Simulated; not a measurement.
# Energy profile

The step: CH₆O₂SSi ([CH3][Si]([OH])([OH])[SH]) → SiH₂SO₂ ([OH][Si]([OH])[S]) + CH₄; bonds formed: C2–H4; bonds broken: Si1–C2, S3–H4 (atoms numbered as in the saddle structure below).

```
11
angstrom
Si -0.6541 0.2418 0.3507
C 1.0211 -0.0780 -0.8407
S -1.9265 0.8073 -1.0957
H -0.2284 0.2814 -1.2889
O -0.0279 1.2751 1.4388
O -0.8660 -1.1746 1.1431
H 1.6551 0.7903 -0.6737
H 1.1189 -0.3933 -1.8860
H 1.3494 -0.9370 -0.2494
H 0.1229 0.9150 2.3157
H -1.5645 -1.7280 0.7859
```

Electronic energies by CCSD(T) at an estimated basis limit (MP2 extrapolated from triple and quadruple zeta, plus CCSD(T) − MP2 in triple zeta), on PBE0-D4/def2-TZVP structures; CH6O2SSi, singlet; no counterpoise correction. Computed with an electronic-structure code (basis: def2-TZVPP and def2-QZVPP); correlated methods freeze the cores. Extrapolation: Hartree–Fock as exp(−7.88 √X), correlation as X^−2.97.

**Question.** Give the profile in kcal/mol, counted from the start structure. (Judge from chemistry; the value comes from the calculation.)

**Answer.** The calculation gives:
```csv
point,kcal/mol
start structure,0.00
saddle,52.76
end structure,20.50
"separated: SiH2SO2 (linked as [OH][Si]([OH])[S]; Si1, S3, O5, O6, H10, H11; singlet) + CH4 (C2, H4, H7, H8, H9; singlet)",22.22
```

T1 diagnostic: at most 0.014.

For scale, one of the runs: CCSD(T)/def2-TZVPP, 261 basis functions, launched by `dft run in.yaml --threads 8 --pin off --events-out ev --progress --plain --max-ram 19148MiB`. Time: 78 s of wall clock on 8 CPU threads of an Intel Xeon Platinum 8488C; the host was shared. Peak host memory: 6.2 GiB.
